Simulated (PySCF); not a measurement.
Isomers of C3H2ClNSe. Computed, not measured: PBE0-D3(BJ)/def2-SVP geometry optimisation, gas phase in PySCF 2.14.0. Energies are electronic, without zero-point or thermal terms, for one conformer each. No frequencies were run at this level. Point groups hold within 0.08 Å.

Question: Order them by energy at this level, lowest first, and give relative energies in kJ/mol.
A. `[se]1cnc(Cl)c1`
B. `Clc1cc[se]n1`
C. `Clc1ccn[se]1`
D. `ClC1=CN=C[Se]1`
E. `Clc1c[se]nc1`

Answer: A (0.0), D (12.2), B (13.0), E (24.8), C (29.0).

Neighbours about 10 kJ/mol apart or less (Clc1cnc[se]1 and Clc1cc[se]n1; Clc1cn[se]c1 and Clc1ccn[se]1) can change places with a better method, another conformer or zero-point energy.

| SMILES | E (Eh) | E rel (kJ/mol) | dipole (D) | point group | A, B, C (MHz) |
| --- | --- | --- | --- | --- | --- |
| Clc1c[se]cn1 | -3030.81926 | 0.0 | 2.67 | Cs | 6657, 1040, 899.5 |
| Clc1cnc[se]1 | -3030.81463 | 12.2 | 1.30 | Cs | 3368, 1667, 1115 |
| Clc1cc[se]n1 | -3030.81432 | 13.0 | 3.19 | Cs | 6285, 1090, 928.8 |
| Clc1cn[se]c1 | -3030.80983 | 24.8 | 1.64 | Cs | 6597, 1044, 901.2 |
| Clc1ccn[se]1 | -3030.80820 | 29.0 | 1.35 | Cs | 3606, 1629, 1122 |

How do the relative energies change in single points at PBE0/pcSseg-1 (no added dispersion term) on the same geometries?

| SMILES | PBE0-D3(BJ)/def2-SVP (kJ/mol) | PBE0/pcSseg-1 (kJ/mol) | shift |
| --- | --- | --- | --- |
| Clc1c[se]cn1 | 0.0 | 0.0 | 0.0 |
| Clc1cnc[se]1 | 12.2 | 12.4 | +0.2 |
| Clc1cc[se]n1 | 13.0 | 10.2 | -2.8 |
| Clc1cn[se]c1 | 24.8 | 20.5 | -4.3 |
| Clc1ccn[se]1 | 29.0 | 26.4 | -2.6 |

Each column counts from its own lowest isomer. The lowest isomer stays, but the order above it changes; the largest shift is 4.3 kJ/mol.

As an exercise, what shares would exp(−E/RT) give at 500 K from these electronic energies alone (no entropy, no degeneracies)?

RT = 4.157 kJ/mol: Clc1c[se]cn1 90.8 %, Clc1cnc[se]1 4.9 %, Clc1cc[se]n1 4.0 %, Clc1cn[se]c1 0.2 %, Clc1ccn[se]1 0.1 %.

Wall time of the runs with 8 atoms in the input: PBE0/pcSseg-1 NMR shielding (4 runs), 11 to 17 s each; PBE0-D3(BJ)/def2-SVP geometry optimisation (5 runs), 24 to 35 s each. They ran on one thread (processor not recorded). Each time covers all that its run computed.
